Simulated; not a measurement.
MoN(NMe2)3 (C₆H₁₈MoN₄), 29 atoms. Hardware: 2 threads of AMD EPYC 7R13 on a shared host and a share (18 GiB) of an NVIDIA H100 80GB HBM3.

In the def2 sets Mo takes a core potential; there is no spin–orbit coupling. Correlated methods freeze 10 core orbitals; core or outer-core shells of Mo are correlated, in sets that lack core-valence functions. Single mean-field runs in def2-TZVP are fitted with def2-universal-jkfit.

Question: How many basis functions does each of these runs have, and roughly what does it cost? r2SCAN-D4/def2-TZVP, charge 0 singlet, energy, from earlier orbitals; PBE0-D4/def2-TZVP, charge 0 singlet, energy and forces, from earlier orbitals; PBE-D4/def2-TZVP, charge -1 doublet at the geometry of the charge 0 singlet, energy, from earlier orbitals; PBE-D4/def2-SVP, charge -1 doublet, relaxation, 28 steps; PBE-D4/def2-SVP, charge 0 singlet, energy, from earlier orbitals; revPBE-D4/def2-TZVP, charge 0 singlet, energy and forces, from earlier orbitals; r2SCAN-D4/def2-TZVP, charge 0 triplet at the geometry of the charge 0 singlet, energy, from earlier orbitals; PBE-D4/def2-SVP, charge 1 doublet, relaxation, 3 steps; revPBE-D4/def2-TZVP, charge 1 doublet at the geometry of the charge 0 singlet, energy, from earlier orbitals; revPBE-D4/def2-TZVP, charge -1 doublet at the geometry of the charge 0 singlet, energy, from earlier orbitals; PBE0-D4/def2-TZVP, charge -1 doublet, energy, from earlier orbitals; RPA@PBE/def2-TZVP, charge 0 singlet, energy, from earlier orbitals.

Answer: Other jobs shared the machine, so times can vary by a factor of up to 3.

```tsv
run	functions	fitting or Cholesky vectors	wall time	peak host memory (GiB)
r2SCAN-D4/def2-TZVP, charge 0 singlet, energy, from earlier orbitals	458	1337	4.9 s	0.89
PBE-D4/def2-SVP, charge 0 singlet, energy, from earlier orbitals	261	2983	5 s	0.91
PBE0-D4/def2-TZVP, charge -1 doublet, energy, from earlier orbitals	458	1337	6.5 s	0.93
revPBE-D4/def2-TZVP, charge 0 singlet, energy and forces, from earlier orbitals	458	1337	7 s	0.86
PBE0-D4/def2-TZVP, charge 0 singlet, energy and forces, from earlier orbitals	458	1337	8.5 s	0.92
revPBE-D4/def2-TZVP, charge 1 doublet at the geometry of the charge 0 singlet, energy, from earlier orbitals	458	1337	9 s	0.93
r2SCAN-D4/def2-TZVP, charge 0 triplet at the geometry of the charge 0 singlet, energy, from earlier orbitals	458	1337	12 s	1.1
RPA@PBE/def2-TZVP, charge 0 singlet, energy, from earlier orbitals	458	3236	12 s	2.5
revPBE-D4/def2-TZVP, charge -1 doublet at the geometry of the charge 0 singlet, energy, from earlier orbitals	458	1337	19 s	1
PBE-D4/def2-SVP, charge 1 doublet, relaxation, 3 steps	261	2983	20 s	0.92
PBE-D4/def2-TZVP, charge -1 doublet at the geometry of the charge 0 singlet, energy, from earlier orbitals	458	1337	21 s	1
PBE-D4/def2-SVP, charge -1 doublet, relaxation, 28 steps	261	2983	3.1 min	0.92
```
